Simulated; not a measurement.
Problem. All-electron calculation, scalar-relativistic Kohn-Sham, exchange-only LDA, spin-unpolarised, spherical densities, finite nucleus; Fermi nuclear charge, rms radius of each element as measured or else 0.836 A^(1/3) + 0.57 fm. Program: a radial shooting solver on a logarithmic mesh with Libxc functionals. Response by self-consistent Sternheimer equations with the Hartree and adiabatic exchange-only LDA kernel, the relativistic mass of each level held fixed and spin-orbit coupling left out. For heavy and open-shell atoms this level of theory can miss by tens of per cent. Estimate the static dipole polarisabilities of Ra3+ ([Hg] 6p5) and Ra6+ ([Hg] 6p2) and the C6 coefficients of the three pairs.

Solution. alpha = 10.70 and 5.109 bohr^3; C6 = 83.69 (Ra3+-Ra3+), 46.44 (Ra3+-Ra6+), 26.46 (Ra6+-Ra6+) hartree bohr^6.

Timing: of two timed runs behind this, the shorter took 2 s of wall time and the longer 2.2 s, on one thread (processor not recorded).
